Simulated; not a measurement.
Input (BLYP/def2-TZVPD):

Input:
```yaml
crystal:
  periodic: [false, false, false]
  atoms:
    - {symbol: F, position_ang: [2.27473807, -0.27201736, -0.01841880]}
    - {symbol: B, position_ang: [1.06402718, -0.12723833, -0.00861554]}
    - {symbol: B, position_ang: [-0.68855888, 0.08233914, 0.00557533]}
    - {symbol: F, position_ang: [-1.10369992, 1.29599113, 0.10199446]}
    - {symbol: F, position_ang: [-1.37963165, -0.99902978, -0.08188666]}
basis:
  gaussian:
    orbitals: def2-TZVPD
hamiltonian:
  xc: {name: BLYP}
total_charge: 1
output: {forces: true}
```

End of the output:

```
mean field evaluation 1: about -9487.1818 eV, gradient 1.0e2 eV
mean field evaluation 2: about -9390.1969 eV, gradient 2.6e2 eV
mean field evaluation 4: about -9500.6648 eV, gradient 1.3e1 eV
mean field evaluation 8: about -9500.8903 eV, gradient 4.2e-2 eV
mean field evaluation 16: about -9500.8858 eV, gradient 3.7e-5 eV
mean field -9500.88583573 eV, -349.1511145315 hartree, gradient 2.8e-5 eV, S^2 0.000000; 0 other end points of the search recorded, 0 dependent functions left out
the calculation of the forces begins
reference -9500.88616670 eV, -349.1511266942 hartree; 18, 18 occupied and 176, 176 virtual orbitals, 921 factors
Total energy: -9500.88616670 eV, -349.1511266942 hartree
Atom 0 at     2.274738    -0.272017    -0.018419 Å, force     0.808326    -0.096661    -0.006545 eV/Å
Atom 1 at     1.064027    -0.127238    -0.008616 Å, force    -0.741823     0.088709     0.006007 eV/Å
Atom 2 at    -0.688559     0.082339     0.005575 Å, force     0.561578    -0.067154    -0.004547 eV/Å
Atom 3 at    -1.103700     1.295991     0.101994 Å, force    -0.233624     0.706403     0.056132 eV/Å
Atom 4 at    -1.379632    -0.999030    -0.081887 Å, force    -0.394456    -0.631296    -0.051047 eV/Å
Dipole moment:     0.708787    -0.084758    -0.005739 e Å
```
